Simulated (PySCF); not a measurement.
A survey of ¹⁵N NMR shifts

Theory: GFN2-xTB geometry, shieldings: GIAO PBE0/pcSseg-1, in PySCF 2.14 (gas phase, relativity neglected, equivalent nuclei averaged, a single conformation).

Shieldings were converted by a linear fit to measured shifts: ¹⁵N (scatter 6.3 ppm rms vs CH3NO2, solution or neat liquid). A few per cent of atoms miss by over 2 rms, more outside the fitted compound classes.

Q: Give the ¹⁵N shifts of `N#C[Si@@H]1CC[C@H](Cl)[SiH2]C1`, `N#C[Si](N)(N)C#N`.

A: 
```
                                      compound                            environment  δ (ppm)
                N#C[Si@@H]1CC[C@H](Cl)[SiH2]C1                       nitrile nitrogen    -61.5
[N:1]#[C:2][Si:3]([NH2:4])([NH2:5])[C:6]#[N:7]            N1/7: nitrile nitrogen (×2)    -67.6
[N:1]#[C:2][Si:3]([NH2:4])([NH2:5])[C:6]#[N:7]  N4/5: nitrogen bonded to Si, 2 H (×2)   -362.8
```

Q: Order these by ¹⁵N shift, lowest first.
A. C[C@@H]1[SiH2][C@@H](C#N)[Si@@H]1CCl
B. CCNC(=O)C/C=C\[SiH3]
C. C/C=N\[Si@H](C)CC(C)=O
D. C[Si@H](CF)[SiH2]N
E. CCCN[Si@@H]1C=CCO1

A: D (-396.5 ppm, nitrogen bonded to Si, 2 H), E (-348.3 ppm, nitrogen bonded to C, Si, H), B (-265.4 ppm, amide-type nitrogen), A (-125.3 ppm, nitrile nitrogen), C (-54.0 ppm, imine nitrogen).

Time and hardware: 7 timed runs behind this (PBE0/pcSseg-1 NMR shielding; inputs of 11 to 22 atoms) took 16 to 92 s of wall time each (median 87 s), on one thread of various Arm Neoverse processors. The hosts were shared, so the times are rough.
